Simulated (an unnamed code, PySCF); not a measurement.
System: C$_{3}$H$_{7}$F, net charge 0, singlet state. 
Coordinates optimised at B3LYP-D3(BJ)/def2-TZVP (unnamed code):
SMILES: C(CF)C
```xyz
11

C      1.5972     0.1985     0.1045
C      0.4634    -0.7788    -0.1922
C     -0.8764    -0.3178     0.3362
F     -1.2573     0.8787    -0.2853
H      1.3939     1.1739    -0.3382
H      1.7230     0.3383     1.1809
H      2.5435    -0.1649    -0.2985
H      0.3757    -0.9435    -1.2696
H      0.6749    -1.7544     0.2580
H     -0.8372    -0.1203     1.4111
H     -1.6624    -1.0486     0.1336
```
Charge 0, spin multiplicity 1.

Dipole moments at this geometry, in debye (magnitudes).

```tsv
level	program	dipole (D)
SVWN5/def2-TZVPD	PySCF	1.87
r2SCAN/def2-TZVPD	unnamed code	1.87
B97M-V/def2-TZVPD	unnamed code	1.85
PBE0/def2-TZVPD	unnamed code	1.91
TPSSh/def2-TZVPD	PySCF	1.88
r2SCANh/def2-TZVPD	unnamed code	1.90
M06-2X/def2-TZVPD	PySCF	1.96
HSE06/def2-TZVPD	unnamed code	1.91
CAM-B3LYP/def2-TZVPD	unnamed code	1.98
LC-wPBE/def2-TZVPD	unnamed code	1.97
wB97M-V/def2-TZVPD	unnamed code	1.92
wB97X-V/def2-TZVPD	unnamed code	1.94
CCSD(T)/aug-cc-pVDZ	unnamed code	1.91
```
